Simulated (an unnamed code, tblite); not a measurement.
Cost and result up the ladder for [FeCp(C5H4CCH)]+ (C₁₂H₁₀Fe⁺) (23 atoms). The state is a doublet with charge 1. Geometry: PBE-D4/def2-SVP.

```xyz
23

Fe    0.365    0.150    0.156
C     1.090   -0.403   -1.696
C     2.176   -0.444   -0.757
C     2.347    0.869   -0.217
C     1.368    1.729   -0.809
C     0.587    0.948   -1.729
H     0.711   -1.250   -2.282
H     2.758   -1.333   -0.482
H     3.071    1.157    0.557
H     1.228    2.795   -0.585
H    -0.240    1.317   -2.349
C    -1.614   -0.603    0.549
C    -2.558   -1.016   -0.422
C    -3.399   -1.379   -1.236
C    -1.438    0.741    1.051
C    -0.360    0.727    1.998
C     0.161   -0.613    2.062
C    -0.595   -1.428    1.156
H    -4.152   -1.704   -1.946
H    -2.045    1.606    0.758
H    -0.002    1.590    2.574
H     0.989   -0.957    2.695
H    -0.448   -2.497    0.954
```

The unnamed code on 2 threads of AMD EPYC 7R13 on a shared host and a share (18 GiB) of an NVIDIA H100 80GB HBM3; xTB runs through tblite. Times are rough, summed over both states, and most runs start from the orbitals of an earlier one. ωB97X-V/def2-TZVP serves as the yardstick here, not as an exact answer. The other state is a sextet at its own geometry.

The xTB rows come from tblite. Correlated methods freeze 17 core orbitals; core or outer-core shells of Fe are correlated, in sets that lack core-valence functions. Single mean-field runs in def2-TZVP are fitted with def2-universal-jkfit.

Run but left out: HF/STO-3G, HF/def2-TZVP, MP2/def2-TZVP (doublet: ⟨S²⟩ 1.74 to 2.73, where a pure state has 0.75); HF/def2-SVP, MP2/def2-SVP, CCSD/def2-SVP, CCSD(T)/def2-SVP (flagged by the program: large difference).

Second-order perturbation terms are unreliable where d shells bring near-degenerate states, and here B2PLYP/def2-TZVP lies more than 0.4 eV from the median of the functionals without such a term.

Correlated methods converge slowly with the basis.

xTB has no spin-polarisation term.

```tsv
level	functions	wall time	sextet − doublet (eV)	difference from ωB97X-V/def2-TZVP (eV)	remarks
GFN2-xTB	67	–	2.45	0.67	–
GFN1-xTB	77	–	3.31	1.53	–
PBE-D4/def2-TZVP	477	9.4 s	2.11	0.33	–
PBE0-D4/def2-TZVP	477	9.7 s	1.37	-0.40	–
r2SCAN-D4/def2-TZVP (with forces)	477	14 s	1.65	-0.13	–
RPA@PBE/def2-TZVP	477	15 s	1.71	-0.07	–
BHLYP-D4/def2-TZVP	477	16 s	0.47	-1.31	spin-contaminated (⟨S²⟩ 0.85) (doublet)
B2PLYP/def2-TZVP (with forces)	477	20 s	2.15	0.37	spin-contaminated (⟨S²⟩ 0.88) (doublet)
ωB97X-V/def2-TZVP	477	31 s	1.78	0.00	–
```
